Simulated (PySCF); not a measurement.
# Two-photon absorption: `C#CC#C[SiH3]`, C4H4Si

Cartesian coordinates in Å; atom numbers follow the order of the lines, from 1:
```xyz
9

C     3.2626    0.9028   -0.5118
C     2.1188    0.5644   -0.3368
C     0.8282    0.1806   -0.1378
C    -0.3239   -0.1608    0.0379
Si   -2.0482   -0.6774    0.3085
H     4.2722    1.2023   -0.6666
H    -2.6381    0.1434    1.3938
H    -2.8179   -0.4805   -0.9440
H    -2.0734   -2.1097    0.6925
```

Method used: TDDFT CAM-B3LYP/aug-cc-pVTZ excited states, vertical, gas phase (PySCF). Geometry: PBE0-D3(BJ)/def2-TZVP.

Singlets 2 and 3, 4 and 5 lie within 0.01 eV of each other, so their separate moments and overlaps can depend on how they mix.

(1) How strongly do the lowest singlets absorb one photon, and two photons of half the energy?

Answers

(1) δ for parallel linear polarisation; σ at the peak of a Lorentzian of half width 0.1 eV, single beam; Ω is circular over linear.
| state | E (eV) | f | photon λ (nm) | δ (au) | σ (GM) | Ω | main |
| --- | --- | --- | --- | --- | --- | --- | --- |
| S1 | 4.48 | 0.000 | 554 | <0.1 | 0.00 | – | HOMO→LUMO 0.31, HOMO−1→LUMO+1 0.31 |
| S2 | 4.67 | 0.000 | 531 | 0.24 | 0.00 | 1.50 | HOMO−1→LUMO+1 0.45, HOMO→LUMO 0.44 |
| S3 | 4.67 | 0.000 | 531 | 0.24 | 0.00 | 1.50 | HOMO→LUMO+1 0.45, HOMO−1→LUMO 0.45 |
| S4 | 6.77 | 0.002 | 366 | 42.2 | 0.71 | 1.50 | HOMO→LUMO+2 0.57, HOMO→LUMO+4 0.15 |
| S5 | 6.77 | 0.002 | 366 | 42.3 | 0.71 | 1.50 | HOMO−1→LUMO+2 0.57, HOMO−1→LUMO+4 0.15 |
| S6 | 6.95 | 0.000 | 357 | <0.1 | 0.00 | – | HOMO−2→LUMO 0.25, HOMO−3→LUMO+1 0.25 |

Cost: the PySCF run behind this (9 atoms in its input) took 66 s of wall time on one thread of Intel Xeon Platinum 8488C. The host was shared with other jobs.
